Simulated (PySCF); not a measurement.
Ge(OMe)(SiH3) (CH6GeOSi), SMILES [SiH3][Ge][O]C (connectivity only; charge and spin as stated), neutral, multiplicity 1. Atoms are numbered in the order given.

```xyz
10

Ge     0.9456     0.1552     0.0000
O     -0.2085     1.5236     0.0000
C     -1.6126     1.5990     0.0000
H     -2.0967     0.6051     0.0000
H     -1.9560     2.1509    -0.8922
H     -1.9560     2.1509     0.8922
Si    -0.6995    -1.7845     0.0000
H     -1.5915    -1.8023     1.2059
H     -1.5915    -1.8023    -1.2059
H      0.0699    -3.0696     0.0000
```
Charge 0, spin multiplicity 1.

Geometry optimised at B3LYP-D3(BJ)/def2-SVP. The structure was generated by enumeration; whether it is a known compound was not checked. One conformer was computed; it need not be the lowest.

All values below come from PySCF with HF/def2-TZVP.

ESP charges are fitted to the potential on shells at 1.4 to 2.0 van der Waals radii. Atomic charges (e):

| atom | meta-Löwdin | Mulliken | IAO | ESP fit | Löwdin |
|---|---|---|---|---|---|
| Ge1 | 0.53 | 0.44 | 0.55 | -0.01 | 0.33 |
| O2 | -0.66 | -0.55 | -0.68 | -0.25 | -0.14 |
| C3 | -0.02 | -0.05 | -0.10 | -0.07 | -0.35 |
| H4 | 0.07 | 0.08 | 0.09 | 0.03 | 0.09 |
| H5 | 0.09 | 0.10 | 0.12 | 0.08 | 0.10 |
| H6 | 0.09 | 0.10 | 0.12 | 0.08 | 0.10 |
| Si7 | 0.27 | 0.01 | 0.36 | 0.87 | 0.05 |
| H8 | -0.12 | -0.04 | -0.16 | -0.23 | -0.06 |
| H9 | -0.12 | -0.04 | -0.16 | -0.23 | -0.06 |
| H10 | -0.13 | -0.05 | -0.16 | -0.26 | -0.06 |
